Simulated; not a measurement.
The numbers below are computed, except where a source is named.
Question: Species: Rf+. Configuration: [Rn] 5f14 6d1 7s2. Level of theory: scalar-relativistic Kohn-Sham, Slater X-alpha with alpha = 0.572, spin-polarised, spherical densities, finite nucleus; open shells are filled with parallel spins first (spin-orbit coupling, left out, can overturn this in heavy ions); Fermi nuclear charge, rms radius 5.95 fm (estimated from 0.836 A^(1/3) + 0.57 fm) (a radial shooting solver on a logarithmic mesh with Libxc functionals). Some entries of the table are withheld. Estimate them.

orbital  occ.  eigenvalue (hartree)  r(max) (bohr)  <1/r> (bohr^-1)
1s down     1             -5782.520       0.006363            156.0
1s up       1             -5782.520       0.006363            156.0
2s up       1             -1135.468        0.03953            36.86
2s down     1             -1135.468        0.03953            36.86
2p up       3             -895.0356        0.03525            28.32
2p down     3             -895.0353        0.03525            28.32
3s up       1             -297.3635         0.1131            13.37
3s down     1             -297.3634         0.1131            13.37
3p up       3             -232.4257         0.1192            11.03
3p down     3             -232.4256         0.1192            11.03
3d up       5             -186.4418        0.09815            10.06
3d down     5             -186.4416        0.09815            10.06
4s up       1             -81.00255         0.2507            5.862
4s down     1             -81.00226         0.2507            5.862
4p up       3             -59.92764         0.2746            4.950
4p down     3             -59.92735         0.2746            4.950
4d up       5             -42.43604         0.2771            4.454
4d down     5             -42.43570         0.2771            4.454
4f up       7             -25.19047         0.2354            4.111
4f down     7             -25.19018         0.2354            4.111
5s up       1             -19.32849         0.5057            2.744
5s down     1             -19.32791         0.5057            2.744
5p up       3             -12.45951         0.5705            2.301
5p down     3             -12.45902         0.5705            2.301
5d up       5              -6.34835         0.6336            1.938
5d down     5              -6.34773         0.6336            1.938
6s up       1              -3.02614          1.049            1.166
6s down     1              -3.01999          1.049            1.168
6p up       3              -1.43631          1.289           0.8818
6p down     3              -1.42313          1.287           0.8850
5f up       7              -0.80960            (1)            1.390
5f down     7              -0.80586            (2)            1.393
7s up       1              -0.41370            (3)              (4)
7s down     1              -0.39131            (5)              (6)
6d up       1              -0.28790          1.940           0.5007
6d down     0              -0.26593          1.928           0.4993

Answer: 
(1) 5f up r(max) (bohr): 0.7469
(2) 5f down r(max) (bohr): 0.7467
(3) 7s up r(max) (bohr): 2.684
(4) 7s up <1/r> (bohr^-1): 0.4046
(5) 7s down r(max) (bohr): 2.693
(6) 7s down <1/r> (bohr^-1): 0.4006

Cost: the calculation behind this needed 0.46 s of wall time on one thread (processor not recorded).
